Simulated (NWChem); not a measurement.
```csv
,SMILES,formula,geometry optimised at
A,[SH][SnH],"SnH2S, singlet",PBE0/def2-SVP
B,[Li][CH3],CH3Li,PBE0-D3(BJ)/def2-TZVP
C,ClBr,BrCl,PBE0/def2-SVP
D,[CH3][Zr]([F])([F])[F],CH3F3Zr,PBE0/def2-SVP
```

### Question
Rank by dipole moment, lowest first, as NWChem gives it at r2SCAN/def2-SVP; def2 core potentials past Kr.

### Answer
C (0.54 D), D (1.06 D), A (1.78 D), B (5.50 D)
